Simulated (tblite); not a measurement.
C₄H₅N₃S.
SMILES with atom numbers: `[CH3:1][S:2][c:3]1[cH:4][cH:5][n:6][n:7][n:8]1` (hydrogens: H9, H10, H11 on C1; H12 on C4; H13 on C5)

Computed with GFN2-xTB (tblite), gas phase: L-BFGS steps from a force-field or distance-geometry start until the largest atomic force falls under 0.01 eV/Å.

Step 2: E = -627.3998 eV
```
atom  x, y, z in Å  |  force x, y, z in eV/Å
C1     -2.5483   -0.1946    0.4005   -0.026  -0.047   0.140
S2     -1.4687   -0.0798   -1.0563   -0.020  -0.014   0.363
C3      0.0924    0.1018   -0.2969    0.157   0.070  -0.048
C4      1.2319    0.2308   -1.1068   -0.119  -0.075  -0.111
C5      2.4155    0.3693   -0.4179    0.009   0.017  -0.063
N6      2.4585    0.3870    0.9154    0.141   0.025  -0.085
N7      1.3764    0.2729    1.5870   -0.224  -0.037  -0.064
N8      0.2190    0.1335    1.0331   -0.353  -0.050  -0.078
H9     -3.5691   -0.3183    0.0633   -0.056   0.002  -0.238
H10    -2.4724    0.7143    0.9859    0.136   0.045   0.009
H11    -2.2666   -1.0547    0.9991    0.142   0.023  -0.010
H12     1.1748    0.2074   -2.1880   -0.013   0.022   0.177
H13     3.3522    0.4737   -0.9361    0.227   0.020   0.008
```

Step 3: E = -627.4096 eV
```
atom  x, y, z in Å  |  force x, y, z in eV/Å
C1     -2.5513   -0.1954    0.4052    0.009  -0.013   0.066
S2     -1.4660   -0.0799   -1.0434   -0.175  -0.028   0.058
C3      0.0906    0.1033   -0.2985    0.192   0.042   0.001
C4      1.2300    0.2287   -1.1063    0.063  -0.020  -0.098
C5      2.4172    0.3701   -0.4194   -0.001   0.000  -0.092
N6      2.4593    0.3872    0.9144   -0.074   0.009  -0.072
N7      1.3713    0.2721    1.5825   -0.160  -0.038  -0.041
N8      0.2114    0.1321    1.0300   -0.090  -0.004   0.047
H9     -3.5693   -0.3181    0.0571   -0.027   0.002  -0.183
H10    -2.4683    0.7143    0.9849    0.084   0.080   0.073
H11    -2.2624   -1.0535    0.9981    0.104  -0.048   0.071
H12     1.1742    0.2080   -2.1861   -0.025   0.012   0.127
H13     3.3588    0.4743   -0.9361    0.099   0.007   0.044
```

Step 4: E = -627.4138 eV
```
atom  x, y, z in Å  |  force x, y, z in eV/Å
C1     -2.5529   -0.1959    0.4086    0.006   0.005   0.055
S2     -1.4677   -0.0804   -1.0363   -0.129  -0.020  -0.083
C3      0.0926    0.1047   -0.2995    0.060   0.008   0.023
C4      1.2307    0.2274   -1.1068    0.073   0.004  -0.077
C5      2.4180    0.3705   -0.4220    0.065   0.001  -0.014
N6      2.4574    0.3874    0.9130   -0.145   0.000  -0.083
N7      1.3663    0.2711    1.5793   -0.039  -0.023   0.032
N8      0.2070    0.1315    1.0294   -0.017   0.009   0.000
H9     -3.5696   -0.3180    0.0509    0.027   0.006  -0.115
H10    -2.4648    0.7157    0.9858    0.042   0.054   0.082
H11    -2.2585   -1.0538    0.9989    0.059  -0.048   0.089
H12     1.1735    0.2085   -2.1837   -0.031   0.003   0.031
H13     3.3636    0.4747   -0.9353    0.030   0.001   0.060
```

Step 5: E = -627.4161 eV
```
atom  x, y, z in Å  |  force x, y, z in eV/Å
C1     -2.5539   -0.1961    0.4118    0.015   0.008   0.045
S2     -1.4706   -0.0810   -1.0335   -0.047  -0.007  -0.116
C3      0.0945    0.1056   -0.3000   -0.042  -0.014  -0.008
C4      1.2322    0.2267   -1.1079    0.061   0.015  -0.019
C5      2.4197    0.3707   -0.4235    0.013  -0.005  -0.012
N6      2.4537    0.3875    0.9106   -0.098   0.000  -0.003
N7      1.3631    0.2701    1.5781   -0.009  -0.012   0.029
N8      0.2036    0.1313    1.0288    0.026   0.011  -0.016
H9     -3.5691   -0.3178    0.0453    0.066   0.009  -0.049
H10    -2.4620    0.7173    0.9877    0.011   0.014   0.068
H11    -2.2552   -1.0548    1.0009    0.017  -0.017   0.075
H12     1.1724    0.2088   -2.1822   -0.033  -0.004  -0.052
H13     3.3672    0.4749   -0.9337    0.019   0.001   0.058
```

Problem. Estimate the geometry and energy of step 6. (The exact step hangs on the optimiser's Hessian estimate; all steps are aligned on step 5, rigid shifts and turns removed.)

Solution. E = -627.4172 eV, largest force 0.078 eV/Å
```
atom  x, y, z in Å  |  force x, y, z in eV/Å
C1     -2.5539   -0.1961    0.4143    0.033   0.007   0.023
S2     -1.4728   -0.0814   -1.0341    0.009   0.001  -0.075
C3      0.0948    0.1058   -0.3007   -0.057  -0.016  -0.037
C4      1.2338    0.2266   -1.1088   -0.015   0.010  -0.014
C5      2.4205    0.3708   -0.4247    0.002  -0.002   0.021
N6      2.4505    0.3876    0.9095   -0.035   0.000   0.030
N7      1.3612    0.2694    1.5781    0.005  -0.002   0.010
N8      0.2022    0.1313    1.0281   -0.002   0.002  -0.038
H9     -3.5677   -0.3175    0.0416    0.077   0.010  -0.007
H10    -2.4604    0.7183    0.9899   -0.003  -0.015   0.050
H11    -2.2532   -1.0554    1.0033   -0.006   0.011   0.053
H12     1.1713    0.2089   -2.1823   -0.026  -0.006  -0.071
H13     3.3694    0.4751   -0.9319    0.015   0.001   0.055
```

The energy changes by -0.0011 eV. The first-order estimate −F·Δx gives -0.0016 eV and the mean of the old and new forces, exact on a quadratic surface, -0.0011 eV. The step makes an angle of 44° with the force vector and moves no atom by more than 0.004 Å.

What follows is the cost of the whole relaxation. Hardware: one thread, Intel Xeon Platinum 8488C (x86_64), no GPU, on a shared host. Cost: 0.24 s of wall time.
